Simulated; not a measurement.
`[NH2][GeH]([Br])[Br]`. The species carries charge 0 and has multiplicity 1.

```xyz
7

N    -0.378    1.125    0.360
Ge   -0.097   -0.615   -0.068
Br   -0.567   -0.802   -2.302
Br    2.089   -1.309    0.255
H     0.034    1.775   -0.296
H    -0.094    1.373    1.298
H    -0.987   -1.547    0.753
```

Task: What are the harmonic wavenumbers in cm⁻¹ at PBE0-D4/def2-TZVP (finite differences of forces, unscaled)? (Estimate.)

Result: Computed: 86, 150, 169, 195, 290, 321, 570, 667, 703, 748, 923, 1574, 2199, 3552, 3650.

Task: Is this a minimum?

Result: Yes, all 15 modes are real.

Task: Give the ideal-gas thermochemistry at 298.15 K and 1 bar (rigid rotor, harmonic oscillator; point group C1, symmetry number 1).

Result: Zero-point energy 94.5 kJ/mol; H(298) − E = 114.8 kJ/mol; entropy 366.2 J/(mol·K), of which translation 177.7, rotation 124.2, vibration 64.4; G(298) − E = 5.6 kJ/mol. Modes under 100 cm⁻¹ are hindered rotations or soft bends, so the harmonic entropy is rough.

Task: And at 400, 500, 600, 800 and 1000 K?

Result: 
```
T (K)  H − E (kJ/mol)  S (J/mol/K)  G − E (kJ/mol)
  400           125.2        396.0           -33.2
  500           136.2        420.5           -74.1
  600           147.8        441.7          -117.2
  800           172.4        477.0          -209.2
 1000           198.4        506.0          -307.6
```

Task: Rotational constants (cm⁻¹)?

Result: 0.08776, 0.02915, 0.02333.

Wall-clock times of runs on this molecule (7 atoms): PBE0-D4/def2-TZVP relaxation, 33 s; PBE0-D4/def2-TZVP vibrational analysis, 2.6 min. They ran on 4 threads of Arm Neoverse V1. The hosts were shared, and the program was a development build.
